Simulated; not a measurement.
Ideal-gas functions of C₃H₄AlF (`C=[C]1[AlH][CH]1F`) at 500 K and 1 bar, from a frequency run at PBE0-D4/def2-TZVP.

Molar mass 86.04 g/mol, point group C1 (symmetry number 1), electronic degeneracy 1, moments of inertia 96.2, 129.256, 207.41 u Å². Harmonic wavenumbers (cm⁻¹, unscaled): 133, 201, 246, 411, 474, 516, 601, 640, 725, 873, 948, 992, 1068, 1121, 1324, 1438, 1655, 1960, 3054, 3118, 3210.

Use S(trans) = R[1.5 ln M + 2.5 ln T − 1.1517]; rotational temperatures θ = 24.2544 K / I; S(rot) = R[ln(√π/σ · √(T³/θAθBθC)) + 1.5]; for each mode x = 1.438777 ν̃/T, S = R[x/(eˣ − 1) − ln(1 − e⁻ˣ)] and H = RT x/(eˣ − 1); 1 cm⁻¹ = 0.0119627 kJ/mol; R = 8.31446 J/(mol·K).

Task: By hand: the entropy, in J/(mol·K).

Result: Translation 175.2. Rotation: θ = 0.2521, 0.1876, 0.1169 K, giving 116.3. Vibration, mode by mode: 16.35, 12.98, 11.36, 7.39, 6.35, 5.75, 4.72, 4.32, 3.56, 2.55, 2.15, 1.94, 1.63, 1.45, 0.90, 0.69, 0.41, 0.20, 0.01, 0.01, 0.01, in all 84.7. Electronic 0.0. Sum 376.2 J/(mol·K).

Task: By hand: H − E and G − E in kJ/mol, counted from the electronic energy.

Result: Zero-point energy ½ × 24708 × 0.0119627 = 147.8; thermal vibration 24.0; translation, rotation and pV give 4 RT = 16.6. H − E = 188.4 kJ/mol, and G − E = 188.4 − 500 × 376.2/1000 = 0.3 kJ/mol.

Vibration gives 23 % of the entropy, 16.4 J/(mol·K) of it from the mode under 150 cm⁻¹: soft modes count most, and the harmonic formula is weakest for them. The sum counts one conformer and one mirror image; others add a mixing term.

Wall times of runs on this molecule (9 atoms): PBE0-D4/def2-TZVP relaxation, 48 s; PBE0-D4/def2-TZVP vibrational analysis, 2.5 min. They ran on 2 threads of AMD EPYC 7B13. The hosts were shared, so the times are rough. The program was a development build.
